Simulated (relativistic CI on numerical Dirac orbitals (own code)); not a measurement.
## Sensitivity of the levels of Bh XXXII to α and to the nuclear radius

Computed by Dirac-Coulomb-Breit CI, orbitals from a KLI potential per configuration, derivatives by finite differences, unscaled Slater integrals, QED left out (own radial code, finite nucleus).

Configurations in the expansion (outside the closed core [Kr] 4d10 4f14): 5s²5p⁶5d⁸, 5s²5p⁶5d⁷5f, 5s²5p⁵5d⁹, 5s²5p⁴5d¹⁰, 5s²5p⁶5d⁷6s, 5s5p⁶5d⁹, 5s²5p⁶5d⁷6p, 5s²5p⁶5d⁶6s². Levels of other configurations are missing.

With x = (α/α₀)² − 1 an excitation energy changes as ω = ω₀ + qx; K = 2q/ω₀ is the relative enhancement. Terms are leading LS components, so labels can repeat. The field-shift factor is F = δν/δ⟨r²⟩ for the transition from the lowest level.

Lowest level 5s²5p⁶5d⁸ ³F4.

```csv
Level,ω₀ (cm⁻¹),q (cm⁻¹),F (GHz/fm²)
5s²5p⁶5d⁸ ¹D2,19358,-831.2,2.17
5s²5p⁶5d⁸ ¹S0,66368,2631,7.26
5s²5p⁶5d⁸ ³F3,217050,226600,64.7
5s²5p⁶5d⁸ ³P2,239448,227600,67.1
5s²5p⁶5d⁸ ³P1,249509,227300,69.8
5s²5p⁶5d⁸ ¹G4,255324,224800,68.3
5s²5p⁶5d⁸ ³F2,452407,454300,129
5s²5p⁶5d⁸ ³P0,510584,454800,133
5s²5p⁵5d⁹ ³D°3,1417701,116500,198
5s²5p⁵5d⁹ ¹D°2,1419111,204600,211
5s²5p⁵5d⁹ ³F°4,1420837,136100,201
5s²5p⁵5d⁹ ³F°4,1433030,131300,202
5s²5p⁶5d⁷5f ⁵G°5,1433176,-1276,184
5s²5p⁶5d⁷5f ³P°2,1442065,1678,185
5s²5p⁶5d⁷5f ⁵H°6,1448884,-1289,186
5s²5p⁶5d⁷5f ³D°1,1452850,34580,190
5s²5p⁶5d⁷5f ³I°7,1454628,-8297,184
5s²5p⁶5d⁷5f ³F°2,1455711,34130,192
5s²5p⁶5d⁷5f ³F°3,1465087,87550,202
5s²5p⁶5d⁷5f ³G°4,1465502,-4510,186
5s²5p⁶5d⁷5f ³F°3,1472659,3075,188
5s²5p⁶5d⁷5f ³P°0,1483917,-4853,187
5s²5p⁶5d⁷5f ³H°6,1489702,35430,204
```

At this charge energies of transitions that change n are usually good to better than 1 %, and those within a shell (Δn = 0) to a few per cent. Terms inside the open d or f shell come out 10 to 20 % too wide with unscaled integrals.

(1) Which transition from the lowest level has the largest |K|?

Results:

(1) 5s²5p⁶5d⁸ ³F3 at 217050 cm⁻¹, K = 2.09.
